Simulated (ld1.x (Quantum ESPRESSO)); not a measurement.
Scattering properties, TM potential for ytterbium (Yb)

ytterbium (Yb), norm-conserving Troullier–Martins (Kleinman–Bylander form), made with ld1.x (Quantum ESPRESSO) 7.5 (LDA (PZ), scalar-relativistic). Core [Xe], reference 4f14 5d0 6s1.75 6p0.25. Waves: 6p (bound): rc 3.60 bohr; 5d (bound, empty): rc 2.50 bohr; 4f (bound): rc 1.25 bohr; 6s (bound): rc 2.25 bohr. Local part: the s channel. Core correction: Bessel-smoothed model core inside 1.00 bohr.

The phase is arctan(r·u′/u) with u = r·R(r), unwrapped; energies in Ry, scanned from -2 to 5 Ry. A pole is an energy at which the radial function vanishes at the test radius. The pseudo phase is shifted by a multiple of π to meet the all-electron one at the reference energy, and phase errors are pseudo minus all-electron; the curves can meet again beyond the range given. Levels narrower than the energy grid can be missing from the lists of poles. n/a: not evaluated, since a narrow level or a reset projector energy made the automatic matching unsafe.

| channel | radius (bohr) | reference energy (Ry) | poles, all-electron | poles, pseudo | unbroken range about the reference energy with phases within 0.05 rad | phase error 1 Ry above the reference energy (rad) |
| --- | --- | --- | --- | --- | --- | --- |
| s | 3.89 | -0.32 | 0.40, 4.24 | 0.30, 1.06 | below 0.4 | -0.753 |
| p | 3.89 | -0.10 | 1.20 | 1.11 | -2.0 to 1.8 | -0.018 |
| d | 3.89 | -0.08 | 0.20, 2.77 | 0.20, 3.07 | below 0.9 | +0.048 |
| f | 3.89 | -0.27 | 2.02 | 2.58 | n/a | n/a |

Phases in the f channel:

```
E (Ry)  all-electron  pseudo
 -2.00         1.406   1.406
 -1.76         1.397   1.397
 -1.52         1.387   1.387
 -1.28         1.375   1.376
 -1.04         1.360   1.361
 -0.80         1.342   1.343
 -0.56         1.316   1.318
 -0.32         1.253   1.256
 -0.08        -1.882  -1.876
  0.16        -1.955  -1.941
  0.40        -2.078  -2.042
  0.64        -2.348  -2.238
  0.88        -3.107  -2.712
  1.12        -4.054  -3.630
  1.36        -4.420  -4.205
  1.60        -4.575  -4.438
  1.84        -4.663  -4.553
  2.08        -4.726  -4.623
  2.32        -4.781  -4.671
  2.56        -4.841  -4.709
  2.80        -4.921  -4.741
  3.04        -5.066  -4.771
  3.28        -5.482  -4.801
  3.52        -6.814  -4.835
  3.76        -7.449  -4.876
  4.00        -7.631  -4.933
  4.24        -7.715  -5.023
  4.48        -7.766  -5.198
  4.72        -7.801  -5.655
  4.96        -7.828  -6.700
```

Time and hardware: the run behind this took 5.6 s (wall time) on one thread (processor not recorded).
